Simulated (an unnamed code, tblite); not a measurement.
Removing and adding an electron: closo-1,2-C2B6 (C₂H₈B₆). Total charge 0; singlet. Geometry: PBE-D4/def2-SVP. The unnamed code, gas phase; energy differences of separate SCF runs; the oxidised species was run as a doublet alone; the reduced species was run as a doublet alone.

Cartesian coordinates in Å:
```
C 0.078 0.501 1.287
C -0.187 1.362 0.152
B 0.863 -0.941 -0.916
B -0.739 -1.182 -0.724
B 1.260 0.431 0.032
B -1.287 0.046 0.337
B 0.247 -1.004 0.795
B -0.217 0.498 -1.186
H 0.145 0.875 2.315
H -0.339 2.443 0.248
H 1.683 -1.543 -1.565
H -1.474 -2.020 -1.187
H 2.310 0.995 0.213
H -2.385 0.285 0.775
H 0.474 -1.837 1.640
H -0.430 1.090 -2.217
```

The xTB rows come from tblite. LC-ωPBE has ω = 0.4 bohr⁻¹. Correlated methods freeze 8 core orbitals. The rows differ in basis, and correlated rows in double-zeta sets carry the largest basis error.

| level | −HOMO (eV) | vertical IE (eV) | −LUMO (eV) | vertical EA (eV) | HOMO–LUMO gap (eV) | IE − EA (eV) | remarks |
| --- | --- | --- | --- | --- | --- | --- | --- |
| GFN1-xTB | 10.76 | 13.56 | 7.41 | 4.55 | 3.35 | 9.01 | – |
| GFN2-xTB | 9.03 | 12.07 | 6.03 | 3.07 | 3.00 | 9.00 | – |
| HF/def2-SVP | – | 8.65 | – | – | – | – | – |
| PBE-D4/def2-TZVP | 6.38 | 9.25 | 2.93 | – | 3.46 | – | – |
| PBE-D4/def2-TZVPD | 6.39 | – | 2.94 | 0.44 | 3.45 | – | HOMO above zero (-1 doublet) |
| PBE0-D4/def2-TZVP | 7.49 | 9.38 | 2.02 | – | 5.47 | – | – |
| PBE0-D4/def2-TZVPD | 7.49 | – | 2.03 | 0.37 | 5.47 | – | HOMO above zero (-1 doublet) |
| LC-ωPBE/def2-TZVP | 10.11 | 9.56 | -0.10 | – | 10.21 | – | – |
| LC-ωPBE/def2-TZVPD | 10.11 | – | -0.09 | 0.36 | 10.20 | – | – |
| MP2/def2-SVP | – | 9.42 | – | – | – | – | – |
| CCSD/def2-SVP | – | 9.33 | – | – | – | – | – |
| CCSD(T)/def2-SVP | – | 9.33 | – | – | – | – | – |

   A HOMO above zero means that the electron is unbound at that level or that self-interaction error raises the level; the energy of removing that electron tells which. Raw xTB energy differences between charge states are shifted by several eV; the methods need an empirical correction for them.

Time and hardware: 20 timed runs behind this (inputs of 16 atoms), on 1 to 4 threads of Intel Xeon at 2.5 GHz. Among them: PBE0-D4/def2-TZVP single point in the unnamed code (2 runs), 15 to 32 s each on 4 threads; LC-wPBE/def2-TZVPD single point in the unnamed code (2 runs), 28 to 47 s each on 4 threads; CCSD(T)/def2-SVP single point in the unnamed code (2 runs), 51 s to 3.1 min each on 4 threads. Each time covers all that its run computed. The hosts were shared, so the times are rough. The unnamed code was a development build.
